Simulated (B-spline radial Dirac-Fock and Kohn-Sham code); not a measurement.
Auger decay of the 4p1/2 hole in Th⁴⁺

System: Th⁴⁺ in the configuration [Xe] 4f14 5d10 6s2 6p6.

The run's input, task.json:

```json
{"items": [{
  "Z": 90,
  "q": 4,
  "cfg": [[1, 0, 2], [2, 0, 2], [2, 1, 6], [3, 0, 2], [3, 1, 6], [3, 2, 10], [4, 0, 2], [4, 1, 6], [4, 2, 10], [4, 3, 14], [5, 0, 2], [5, 1, 6], [5, 2, 10], [6, 0, 2], [6, 1, 6]],
  "A": 232,
  "rrms": 5.7848,
  "do": ["binding", "quiet", "decay"],
  "holes": ["K", "L1", "L2", "L3", "M1", "M2", "M3", "M4", "M5", "N1", "N2", "N3", "N4", "N5", "N6", "N7"]
}]}
```

Launch: `python xray_run.py task.json out`

Model: independent-particle radiative and Coulomb Auger rates from relativistic LDA hole-state orbitals, with Dirac-Fock energies. Program: a radial finite-basis atomic code. Kinetic energies are configuration averages from the vacuum level; the two-hole energies are estimated from single-hole states.

| transition | kinetic energy (eV) | width (meV) | share (%) |
| --- | --- | --- | --- |
| N2-N4N6 | 32.10 | 1390 | 10.5 |
| N2-N4N7 | 38.10 | 3240 | 24.5 |
| N2-N5N6 | 67.00 | 686 | 5.2 |
| N2-N4O1 | 88.28 | 734 | 5.6 |
| N2-N4O2 | 152.1 | 588 | 4.4 |
| N2-N5O2 | 189.4 | 480 | 3.6 |
| N2-N4O3 | 199.9 | 761 | 5.8 |
| N2-N4O4 | 297.7 | 417 | 3.2 |
| N2-N4O5 | 304.6 | 630 | 4.8 |
| N2-N7O2 | 535.2 | 604 | 4.6 |

Coster-Kronig rates are the weakest part of this model and often come out 1.5 to 2.5 times too large. Super-Coster-Kronig decay this fast strains the one-particle picture, and such widths tend to come out too large. The listed channels hold 72 % of the non-radiative rate. Summed by principal shells, of 13.2 eV in all: NNO 46.9 %, NNN 43.8 %, NNP 6.2 %, NOO 2.6 %, NOP 0.6 %.

Values without a named source are computed, but for edge energies of neutral atoms, which are taken from tables.
